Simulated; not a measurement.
CHF3, charge +1, doublet, at a GFN2-xTB geometry (a state made from the parent by changing its charge; the spin is typed, not shown lowest). Base run: MP2/def2-SV(P).

The input:
Input:
```yaml
crystal:
  periodic: [false, false, false]
  atoms:
    - {symbol: F, position_ang: [1.12450200, -0.56753415, -0.06226815]}
    - {symbol: C, position_ang: [0.00338271, 0.02371929, 0.22782903]}
    - {symbol: F, position_ang: [-1.04777646, -0.70170085, -0.01604693]}
    - {symbol: F, position_ang: [-0.08133632, 1.23690470, -0.23222457]}
    - {symbol: H, position_ang: [0.02120063, 0.14865693, 1.42788267]}
basis:
  gaussian:
    orbitals: def2-SV_P_.json
total_charge: 1
magnetization: {spin_polarized: true, initial_magnetization: 1}
correlation: {method: mp2}
```
The basis file holds def2-SV(P) in the JSON format of the Basis Set Exchange.

Each row names what was changed in the base input (with any setting that the change needs).

```
change                                                             ΔE vs base (mEh)  MP2 correlation (Eh)  basis functions
-----------------------------------------------------------------  ----------------  --------------------  ---------------
base                                                                          0.000              -0.68775               58
fitting = cc-pVTZ-JKFIT (mean field), cc-pVTZ-RIFIT (correlation)             0.155              -0.68770               58
method = ccsd                                                                -7.322              -0.68775               58
method = bccd                                                                -4.646              -0.68775               58
method = bccd_t                                                             -25.312              -0.68775               58
reference functional = pbe0                                                 -33.684                     -               58
lower_state_search = off                                                      0.000              -0.68775               58
method = rpa                                                                -50.999                     -               58
accuracy = high                                                              -0.010              -0.68776               58
method = ccsd_t                                                             -24.745              -0.68775               58
```
